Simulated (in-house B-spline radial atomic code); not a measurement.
Inner levels of tennessine as electrons are removed. A shift is the extra binding of the orbital against the neutral atom ([Rn] 5f14 6d10 7s2 7p5). Computed with an all-electron radial atomic-structure program (B-spline basis): non-relativistic Hartree-Fock, average of the configuration, point nuclei.

For ions that NIST doesn't list, the configuration is carried over from the isoelectronic series.

This level leaves out relativity, spin-orbit splitting included, which matters for heavy ions.

| ion | configuration | shift of 2p (eV) | shift of 2s (eV) | shift of 1s (eV) | radius of 2p (bohr) | radius of 2s (bohr) | radius of 1s (bohr) | Σ<r²> (bohr²) | change of density at nucleus (bohr⁻³) |
| --- | --- | --- | --- | --- | --- | --- | --- | --- | --- |
| Ts102+ | [Ne] 3s2 3p3 | 10389.2 | 10269.9 | 10808.5 | 0.044509 | 0.052895 | 0.012898 | 0.10096 | -3639.11 |
| Ts103+ | [Ne] 3s2 3p2 | ? | ? | ? | ? | ? | ? | ? | ? |
| Ts104+ | [Ne] 3s2 3p1 | 10928.2 | 10794.2 | 11430.7 | 0.044451 | 0.052821 | 0.012896 | 0.070063 | -2786.08 |
| Ts105+ | [Ne] 3s2 | 11199.7 | 11058.2 | 11744.4 | 0.044421 | 0.052784 | 0.012895 | 0.054866 | -2354.69 |
| Ts106+ | [Ne] 3s1 | ? | ? | ? | ? | ? | ? | ? | ? |
| Ts107+ | [He] 2s2 2p6 | 11712.4 | 11543.6 | 12322.3 | 0.044373 | 0.052764 | 0.012894 | 0.021163 | -35221 |
| Ts108+ | [He] 2s2 2p5 | 12243.6 | 11994.1 | 13032.1 | 0.044215 | 0.052628 | 0.012889 | 0.01867 | -34113 |

Problem. Fill in the row of Ts103+.

Solution. shift of 2p (eV): 10658; shift of 2s (eV): 10531.5; shift of 1s (eV): 11118.7; radius of 2p (bohr): 0.04448; radius of 2s (bohr): 0.052858; radius of 1s (bohr): 0.012897; Σ<r²> (bohr²): 0.085428; change of density at nucleus (bohr⁻³): -3214.21.

Problem. Fill in the row of Ts106+.

Solution. shift of 2p (eV): 11455.5; shift of 2s (eV): 11300.4; shift of 1s (eV): 12032.7; radius of 2p (bohr): 0.044397; radius of 2s (bohr): 0.052783; radius of 1s (bohr): 0.012895; Σ<r²> (bohr²): 0.037937; change of density at nucleus (bohr⁻³): -18695.6.

Time and hardware: 8 timed runs behind this took 0.02 to 0.22 s of wall time each (median 0.04 s), on one thread (processor not recorded).
